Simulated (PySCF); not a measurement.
Sb(Me)2(TeH) (C₂H₇SbTe), SMILES [CH3][Sb]([CH3])[TeH].

Geometry optimised at PBE0-D3(BJ)/def2-SVP. The structure was generated by enumeration; whether it is a known compound was not checked. The def2 effective core potentials stand for the cores of Sb, Te; spin–orbit coupling is left out.

Level of theory: C-PCM-PBE0/def2-SVP (PySCF).

The values are the electrostatic part of the solvation free energy, E(continuum) − E(gas) at the gas-phase geometry, in a cavity of scaled van der Waals radii (PySCF's table); cavitation and dispersion terms are not included. A continuum can't describe solvent molecules that bind to the metal. In vacuum the orbital gap is 4.93 eV. The dipole moment in vacuum is 1.74 D.

```csv
solvent,ε,ΔG(elec) (kcal/mol),dipole (D),gap (eV)
water,78.36,-2.9,2.61,5.15
dimethylsulfoxide,46.83,-2.8,2.60,5.15
diethylether,4.24,-2.1,2.35,5.09
```
